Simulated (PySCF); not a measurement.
The calculation used PySCF, delta-SCF UKS SCAN, pcX-2 on the ionised atom, pcseg-1 elsewhere, spin-free X2C. Geometries: PBE0-D3(BJ)/def2-SVP; isolated species, one conformer each. Kα1 is taken as the energy difference of the 1s-hole and 2p3/2-hole states at the ground state's geometry. For 2p shells one spin-free hole was relaxed; a mean-field spin–orbit operator and the ground-state splitting of the three 2p orbitals were then diagonalised within the shell. The shell's mean is (2 × 2p3/2 + 2p1/2)/3, and the degeneracies 2j + 1 give areas of 2:1.

```tsv
site	Si 2p3/2 (eV)
silicon in `CC(=O)O[Si@@H]1CCCO1`	107.57
Si7 in `[CH2:1]=[CH:2][CH2:3][Si@H:4]1[CH2:5][CH2:6][SiH2:7][NH:8]1`	106.50
silicon in `COC(=O)[Si@@H]1CCCO1`	107.05
```

What are the Si 1s binding energies, and the Kα1 emission energies that follow?

| site | bonded to | 1s (eV) | 2p3/2 (eV) | Kα1 = 1s − 2p3/2 (eV) |
| --- | --- | --- | --- | --- |
| Si7 in `[CH2:1]=[CH:2][CH2:3][Si@H:4]1[CH2:5][CH2:6][SiH2:7][NH:8]1` | N, C and 2 H | 1846.36 | 106.50 | 1739.86 |
| silicon in `COC(=O)[Si@@H]1CCCO1` | O, 2 C and H | 1846.91 | 107.05 | 1739.86 |
| silicon in `CC(=O)O[Si@@H]1CCCO1` | 2 O, C and H | 1847.62 | 107.57 | 1740.05 |

Ranges: 1s 1.26 eV, 2p3/2 1.07 eV, Kα1 0.19 eV. A straight-line fit of 1s on 2p3/2 has slope 1.18.

Time and hardware: 3 timed runs behind this (inputs of 19 to 21 atoms) needed 2.9 to 3.5 min of wall time each, on one thread of Arm Neoverse V1 or Intel Xeon Platinum 8488C. The hosts were shared with other jobs, which can slow a run.
